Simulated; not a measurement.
Correlation energies from several functionals, in hartree. Species: Xe [Xe]; No+ [Rn] 5f14 7s1. All-electron calculation, non-relativistic Kohn-Sham, LDA (Slater exchange, Perdew-Wang correlation), spin-polarised, spherical densities, point nucleus. Program: a radial shooting solver on a logarithmic mesh with Libxc functionals. Every spin shell is full or empty, so the densities are truly spherical. Functionals are evaluated on that one density, not self-consistently.

functional       Xe      No+
PW92        -5.1782  -10.935
Wigner      -2.8817  -5.4706
PBE         -2.9155  -6.5911
PW91        -3.1463  -7.0480
OP (B88)    -2.6667  -5.5461
SCAN        -2.9078  -6.6630
r2SCAN      -2.9265  -6.6685
B95         -3.5537  -8.2480

Of two timed runs behind this, the shorter took 0.31 s of wall time and the longer 0.58 s, on one thread (processor not recorded).
